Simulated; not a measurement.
Gas-phase electronic energies from the program, PBE0-D4/def2-TZVP geometries. CCSD(T)/CBS adds triple-zeta CCSD(T) − MP2 to the extrapolated MP2 energy (def2 sets, frozen cores). This one scheme is used for every species. Functionals use def2-TZVPP. One conformer a species, not always the lowest.

`B[O][AlH][NH2]` + `CCC` → `C[CH](C)[AlH][NH2]` + `BO`  (formal exchange of groups at the Al–O bond)

| level | ΔE (kJ/mol) |
| --- | --- |
| PBE-D4 | 145.9 |
| BHLYP-D4 | 173.2 |
| ωB97M-V | 158.6 |
| MP2/CBS(def2) | 162.7 |

Q: What does CCSD(T)/CBS give? (Best estimate.)

A: the program gave: +161.2 kJ/mol. The listed levels differ from it by -15.3, 12.0, -2.6, 1.5 kJ/mol.

Largest T1 diagnostic among the species: 0.014.

In def2-TZVPP, CCSD(T) changes the Hartree–Fock value by −31.0 kJ/mol (the triples alone add −5.0 kJ/mol) and MP2 changes it by −29.4 kJ/mol. Leaving LDA and LC-ωPBE aside and taking each functional with its dispersion term where it has one, the values, not all of them listed here, spread over 29.0 kJ/mol, from revPBE-D4 to BHLYP-D4. LDA lies −4.0 kJ/mol from PBE without D4. The D4 term adds −7.0 kJ/mol with B3LYP and −4.0 kJ/mol with PBE0; it sums over pairs of atoms, weighted by their polarisabilities, and B3LYP, whose exchange is more repulsive, gets the larger term.

B3LYP here is the variant with VWN-RPA as its local correlation; programs differ in this.

CCSD(T)/CBS has its own doubt, a few kJ/mol and more with outer-core shells, so smaller differences from it don't rank the levels.

Wall times of runs on species here (5 to 15 atoms): revPBE-D4/def2-TZVPP single point (4 runs), 0.55 to 6 s each on 2 threads, plus one NVIDIA H100 GPU for one of the runs; PBE0-D4/def2-TZVP vibrational analysis (4 runs), 13 s to 3.3 min each on 2 threads, plus one NVIDIA H100 GPU for one of the runs. They ran on AMD EPYC 7R13 or Arm Neoverse V1 (where recorded). Some hosts and some GPUs were shared with other jobs. The program was a development build.
